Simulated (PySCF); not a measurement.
# Relativistic effects on the NMR shieldings of In(NH2)3 (SMILES [NH2][In]([NH2])[NH2])

Cartesian coordinates in Å; atom numbers follow the order of the lines, from 1:
```xyz
10

In    0.0124   -0.0091   -0.0655
N     2.0397   -0.0194   -0.2756
H     2.5241   -0.8587    0.0307
H     2.5368    0.7860    0.0943
N    -0.9985    1.7543   -0.2056
H    -1.9290    1.7800    0.2018
H    -0.5000    2.5902    0.0864
N    -1.0187   -1.7619   -0.1904
H    -0.5626   -2.5874    0.1880
H    -1.9795   -1.7507    0.1402
```

Calculated values (PySCF integrals, density fitting): GIAO shieldings, PBE0/pcSseg-1 (x2c-TZVPall-2c with s functions decontracted on In), no solvent, finite nuclei, structure from PBE0-D3(BJ)/def2-SVP.

Equivalent atoms are averaged.

Isotropic shieldings, SFX2C-1e:
```csv
atoms,σ (ppm)
In1,2793
N2/N5/N8,257.9
H3/H4/H6/H7/H9/H10,31.06
```

(1) What does spin–orbit coupling add to each value?

(2) How much does spin–orbit coupling lower the total energy, and what happens to the HOMO–LUMO gap?

Answers

(1) 
| atoms | place against the nearest atom past Zn | spin change | σ, full (ppm) |
| --- | --- | --- | --- |
| In1 | itself | +798 | 3592 |
| N2/N5/N8 | bonded | -5.2 | 252.7 |
| H3/H4/H6/H7/H9/H10 | 2 bonds away | -0.08 | 30.98 |

Spin change: spin–orbit X2C less spin-free X2C; at a heavy nucleus it also holds the spin-dependent field terms, which shield all compounds of the element alike (a few ppm at F already). At H3/H4/H6/H7/H9/H10 (2 bonds away): deshielded by 0.08 ppm, so its chemical shift rises against a spin-free estimate.

(2) With screened-nuclear spin–orbit coupling the energy falls by 19.7 eV, nearly all of it in the cores of the heavy atoms; the gap stays at 5.96 eV.

Timing: of two timed runs behind this (inputs of 10 atoms), the shorter needed 28 s of wall time and the longer 97 s, on one thread of Arm Neoverse V1. The hosts were shared with other jobs.
